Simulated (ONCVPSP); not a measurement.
## How hard is this Zr (Z = 40) ONCV potential?

ONCVPSP 4.0.1 input, shortened (lines: element, Z, core and valence counts, functional; n l f; lmax; l rc ep ncon nbas qcut; lloc lpopt rc5 dvloc0; l nproj debl; icmod fcfact rcfact), BLYP, scalar-relativistic:

```
  Zr 40.00    8    2  -106131      upf
    1    0    2.00
    2    0    2.00
    2    1    6.00
    3    0    2.00
    3    1    6.00
    3    2   10.00
    4    0    2.00
    4    1    6.00
    4    2    2.00
    5    0    1.75
    2
    0    3.10    0.00    5    9    1.70
    1    3.05    0.33    3    8    2.20
    2    2.10    0.00    4    7    4.70
    4    5    1.45    1.50
    0    2    3.30
    1    2    1.00
    2    3    0.60
    2    0.50    1.10
```

In the p channel the program set the typed energies aside and used 0.050, 1.050 Ha.

Q: For each optimised wave give the share of its norm inside rc, the residual kinetic energy above qcut (Ha) and the cutoffs (Ha) for errors of 10, 1, 0.1 and 0.01 mHa per electron.

A:

```csv
wave,norm inside rc,residual KE,10 mHa,1 mHa,0.1 mHa,0.01 mHa
5s,0.374,7.2e-03,1.3,4.7,18.4,22.4
s projector 2,0.206,8.9e-01,9.7,23.6,28.0,30.5
p projector 1,0.071,1.3e-04,0.4,1.4,2.7,8.3
p projector 2,0.175,1.9e-02,2.6,9.1,32.3,65.3
4d,0.529,2.2e-03,9.1,14.3,35.5,42.0
d projector 2,0.182,2.2e-03,9.1,12.0,21.3,39.7
d projector 3,0.104,3.4e-03,9.6,12.6,22.4,39.0
```

The occupied waves need 14 Ha and 35 Ha for 1 and 0.1 mHa. Note: ghosts flagged at negative energy: s at -4.3 eV; GHOST(+) flagged for p at 16.3 eV. A true bound ghost makes a file unfit for plane-wave use. 2 of 4 tests not solved or not reliable.

Timing: the ONCVPSP run behind this took 6.2 s of wall time on one thread (processor not recorded).
